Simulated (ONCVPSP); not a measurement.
## PBEsol ONCV dataset for Tc, scalar-relativistic all-electron reference.

Tc, optimised norm-conserving Vanderbilt (ONCV), made with ONCVPSP 4.0.1 (PBEsol, scalar-relativistic). Core [Kr], reference 4d5 (charge +2). Waves: s scattering state at 0.12 Ha: rc 1.40 bohr, ncon 4, nbas 8, qcut 5.9 1/bohr, 2 projectors, debl 1.3 Ha; p scattering state at 0.45 Ha: rc 1.55 bohr, ncon 5, nbas 9, qcut 6 1/bohr, 2 projectors, debl 0.4 Ha; 4d: rc 1.40 bohr, ncon 5, nbas 8, qcut 7.8 1/bohr, local. Local part: the d channel. Core correction: Teter function, fcfact 3.25, rcfact 1.75.

All-electron outer shells of the reference configuration (PBEsol, scalar-relativistic, ld1.x):

| shell | level (eV) | outermost node (bohr) | outermost maximum (bohr) |
| --- | --- | --- | --- |
| 4d | -22.49 | 0.50 | 1.27 |

Does this generation succeed?

No. ONCVPSP 4.0.1 stopped with "ERROR pspot: first pseudo wave function has node, program will stop": the optimised pseudo-wave of the first projector has a node, so the radial equation cannot be inverted for a potential. It happened in the s channel.

The ONCVPSP run behind this lasted 0.37 s of wall time on one thread (processor not recorded).
